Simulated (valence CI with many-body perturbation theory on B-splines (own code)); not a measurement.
## E1 line list for Cn105+

Calculated by relativistic CI+MBPT: five valence electrons over a frozen Dirac-Fock core [He], a basis of 11 s, 11 p, 10 d, 8 f, 5 g, 2 h functions for each j, with the one-electron correlation potential Σ1 (screened to all orders), the two-electron term Σ2, the three-electron term Σ3, Breit, model QED; selected single and double excitations, second order for the rest, scaled by the run's own slope (own B-spline code, finite nucleus).

No measured spectrum was set against this ion. As an estimate, large intervals hold to a few tenths of a per cent, small ones and those within an open d or f shell to about a per cent. Among the levels kept, up to 5000 cm⁻¹ of a level comes from second order outside the variational space, and about a tenth of that is noise between levels of different J, which matters for small intervals. The start configuration was taken from a lighter ion of the sequence.

Lines 1 to 50 of 600 in falling wavelength, among levels below 2745.6 Ry, chosen from the strongest by gf and those to the six lowest levels. Wavelengths and rates use the calculated energies. Electric multipoles are in the length gauge with retardation, E1 and E2 with the static RPA response of the core. Weak lines are less certain than strong ones. Lines between different terms over intervals too small for the method are left out, as are lines whose strength nearly cancels. The highest levels of a list are the least certain.

Levels are named by their leading jj configuration (3d3/2^4 stands for four electrons in 3d with j = 3/2), which in mixed levels can hold well under half, so a name can repeat and another be missing. Letters in brackets count levels of one name in rising energy.

| λ vac (nm) | Upper | Lower | A (s⁻¹) | S (a.u.) |
| --- | --- | --- | --- | --- |
| 104.0 | (2s^2 2p1/2^2 7p1/2) J=1/2 | (2s^2 2p1/2^2 7s) J=1/2 | 2.23e+08 | 2.48e-01 |
| 88.28 | (2s^2 2p1/2^2 6d3/2) J=3/2 | (2s^2 2p1/2^2 6p3/2) J=3/2 | 4.11e+07 | 5.58e-02 |
| 86.14 | (2s^2 2p1/2^2 6h11/2) J=11/2 | (2s^2 2p1/2^2 6g9/2) J=9/2 | 1.13e+08 | 4.28e-01 |
| 63.79 | (2s^2 2p1/2^2 6p1/2) J=1/2 | (2s^2 2p1/2^2 6s) J=1/2 | 5.00e+08 | 1.28e-01 |
| 56.47 | (2s^2 2p1/2^2 6h9/2) J=9/2 | (2s^2 2p1/2^2 6g7/2) J=7/2 | 3.91e+08 | 3.48e-01 |
| 55.10 | (2s^2 2p1/2^2 6g9/2) J=9/2 | (2s^2 2p1/2^2 6f7/2) J=7/2 | 7.64e+08 | 6.31e-01 |
| 50.25 | (2s^2 2p1/2^2 5d3/2) J=3/2 | (2s^2 2p1/2^2 5p3/2) J=3/2 | 9.97e+07 | 2.50e-02 |
| 35.68 | (2s^2 2p1/2^2 5p1/2) J=1/2 | (2s^2 2p1/2^2 5s) J=1/2 | 1.29e+09 | 5.78e-02 |
| 32.24 | (2s^2 2p1/2^2 6g7/2) J=7/2 | (2s^2 2p1/2^2 6f5/2) J=5/2 | 3.66e+09 | 4.85e-01 |
| 32.02 | (2s^2 2p1/2^2 5g9/2) J=9/2 | (2s^2 2p1/2^2 5f7/2) J=7/2 | 1.20e+09 | 1.94e-01 |
| 28.15 | (2s^2 2p1/2^2 6f7/2) J=7/2 | (2s^2 2p1/2^2 6d5/2) J=5/2 | 7.39e+09 | 6.51e-01 |
| 18.21 | (2s^2 2p1/2^2 5g7/2) J=7/2 | (2s^2 2p1/2^2 5f5/2) J=5/2 | 6.28e+09 | 1.50e-01 |
| 17.43 | (2s^2 2p1/2^2 4p1/2) J=1/2 | (2s^2 2p1/2^2 4s) J=1/2 | 4.08e+09 | 2.13e-02 |
| 16.73 | (2s^2 2p1/2^2 4d3/2) J=3/2 | (2s^2 2p1/2^2 4p3/2) J=3/2 | 6.49e+08 | 6.00e-03 |
| 16.40 | (2s^2 2p1/2^2 5f7/2) J=7/2 | (2s^2 2p1/2^2 5d5/2) J=5/2 | 1.51e+10 | 2.64e-01 |
| 13.60 | (2s^2 2p1/2^2 6f5/2) J=5/2 | (2s^2 2p1/2^2 6d3/2) J=3/2 | 6.07e+10 | 4.52e-01 |
| 12.52 | (2s^2 2p1/2^2 6d5/2) J=5/2 | (2s^2 2p1/2^2 6p3/2) J=3/2 | 9.04e+10 | 5.25e-01 |
| 9.269 | (2s 2p1/2^2 2p3/2 3p1/2) J=5/2 | (2s 2p1/2^2 2p3/2 3s) J=3/2 [a] | 3.30e+09 | 7.78e-03 |
| 8.481 | (2s^2 2p1/2^2 4f7/2) J=7/2 | (2s^2 2p1/2^2 4d5/2) J=5/2 | 3.10e+10 | 7.48e-02 |
| 7.963 | (2s 2p1/2^2 2p3/2 3p1/2) J=1/2 | (2s 2p1/2^2 2p3/2 3s) J=3/2 [b] | 8.84e+09 | 4.40e-03 |
| 7.945 | (2s^2 2p1/2^2 5f5/2) J=5/2 | (2s^2 2p1/2^2 5d3/2) J=3/2 | 1.23e+11 | 1.83e-01 |
| 7.930 | (2s 2p1/2^2 2p3/2 3p1/2) J=3/2 [b] | (2s 2p1/2^2 2p3/2 3s) J=3/2 [b] | 5.60e+09 | 5.51e-03 |
| 7.912 | (2s^2 2p1/2 2p3/2 3p1/2) J=5/2 | (2s^2 2p1/2 2p3/2 3s) J=3/2 [b] | 5.63e+09 | 8.25e-03 |
| 7.719 | (2s^2 2p1/2 2p3/2 3p1/2) J=3/2 [a] | (2s^2 2p1/2 2p3/2 3s) J=1/2 | 3.53e+09 | 3.21e-03 |
| 7.485 | (2s 2p1/2^2 2p3/2 3d3/2) J=5/2 [b] | (2s 2p1/2^2 2p3/2 3p3/2) J=5/2 [b] | 2.13e+09 | 2.64e-03 |
| 7.312 | (2s^2 2p1/2 2p3/2 3p1/2) J=3/2 [a] | (2s^2 2p1/2 2p3/2 3s) J=5/2 | 3.53e+09 | 2.73e-03 |
| 7.205 | (2s^2 2p1/2^2 5d5/2) J=5/2 | (2s^2 2p1/2^2 5p3/2) J=3/2 | 2.13e+11 | 2.36e-01 |
| 7.150 | (2s^2 2p1/2 2p3/2 3p1/2) J=5/2 | (2s^2 2p1/2 2p3/2 3s) J=5/2 | 6.94e+09 | 7.51e-03 |
| 7.007 | (2s^2 2p1/2 2p3/2 3p1/2) J=1/2 | (2s^2 2p1/2 2p3/2 3s) J=3/2 [a] | 1.35e+10 | 4.57e-03 |
| 6.964 | (2s^2 2p1/2 2p3/2 3d3/2) J=7/2 | (2s^2 2p1/2 2p3/2 3p3/2) J=7/2 | 2.43e+09 | 3.24e-03 |
| 6.948 | (2s^2 2p1/2 2p3/2 3p1/2) J=3/2 [a] | (2s^2 2p1/2 2p3/2 3s) J=3/2 [a] | 6.87e+09 | 4.55e-03 |
| 6.836 | (2s 2p1/2^2 2p3/2 3d3/2) J=7/2 | (2s 2p1/2^2 2p3/2 3p3/2) J=7/2 | 2.70e+09 | 3.41e-03 |
| 6.738 | (2s 2p1/2^2 2p3/2 3p1/2) J=3/2 [b] | (2s 2p1/2^2 2p3/2 3s) J=1/2 | 8.33e+09 | 5.03e-03 |
| 6.577 | (2s^2 2p1/2^2 3p1/2) J=1/2 | (2s^2 2p1/2^2 3s) J=1/2 | 1.98e+10 | 5.55e-03 |
| 6.270 | (2s 2p1/2^2 2p3/2 3p1/2) J=5/2 | (2s 2p1/2^2 2p3/2 3s) J=5/2 | 1.12e+10 | 8.15e-03 |
| 6.130 | (2s^2 2p1/2 2p3/2 3d3/2) J=5/2 [b] | (2s^2 2p1/2 2p3/2 3p3/2) J=5/2 [a] | 2.55e+09 | 1.74e-03 |
| 6.006 | (2s 2p1/2^2 2p3/2 3p1/2) J=3/2 [a] | (2s 2p1/2^2 2p3/2 3s) J=5/2 | 2.11e+10 | 9.04e-03 |
| 4.749 | (2s^2 2p1/2^2 4p3/2) J=3/2 | (2s^2 2p1/2 2p3/2 3s) J=5/2 | 1.05e+10 | 2.22e-03 |
| 4.210 | (2s^2 2p1/2 2p3/2 3p1/2) J=3/2 [b] | (2s^2 2p1/2 2p3/2 3s) J=3/2 [b] | 1.15e+10 | 1.69e-03 |
| 4.102 | (2s^2 2p1/2 2p3/2 3p1/2) J=3/2 [b] | (2s^2 2p1/2 2p3/2 3s) J=1/2 | 1.07e+10 | 1.46e-03 |
| 4.099 | (2s^2 2p1/2^2 4f5/2) J=5/2 | (2s^2 2p1/2^2 4d3/2) J=3/2 | 2.54e+11 | 5.18e-02 |
| 4.051 | (2s^2 2p1/2^2 4d5/2) J=5/2 | (2s^2 2p1/2 2p3/2 3p1/2) J=3/2 [b] | 1.43e+11 | 2.82e-02 |
| 3.984 | (2s^2 2p1/2 2p3/2 3p1/2) J=3/2 [b] | (2s^2 2p1/2 2p3/2 3s) J=5/2 | 3.42e+10 | 4.28e-03 |
| 3.874 | (2s^2 2p1/2 2p3/2 3p1/2) J=3/2 [b] | (2s^2 2p1/2 2p3/2 3s) J=3/2 [a] | 1.02e+10 | 1.18e-03 |
| 3.481 | (2s^2 2p1/2^2 4d5/2) J=5/2 | (2s^2 2p1/2^2 4p3/2) J=3/2 | 4.61e+11 | 5.76e-02 |
| 3.462 | (2s 2p1/2^2 2p3/2 3d3/2) J=5/2 [b] | (2s^2 2p1/2^2 5d3/2) J=3/2 | 1.67e+10 | 2.05e-03 |
| 3.114 | (2s^2 2p1/2^2 6d3/2) J=3/2 | (2s^2 2p1/2^2 6p1/2) J=1/2 | 4.31e+12 | 2.57e-01 |
| 3.072 | (2s^2 2p1/2^2 6p3/2) J=3/2 | (2s^2 2p1/2^2 6s) J=1/2 | 4.52e+12 | 2.59e-01 |
| 2.893 | (2s 2p1/2^2 2p3/2 3p1/2) J=5/2 | (2s^2 2p1/2 2p3/2 3p1/2) J=3/2 [b] | 1.11e+10 | 7.94e-04 |
| 2.343 | (2s 2p1/2^2 2p3/2 3d3/2) J=7/2 | (2s^2 2p1/2 2p3/2 3d3/2) J=5/2 [b] | 2.83e+10 | 1.43e-03 |

The calculation behind this took 44 s of wall time on one thread of AMD EPYC 9R45 (Zen 5). The host was shared with other jobs, which can slow a run.
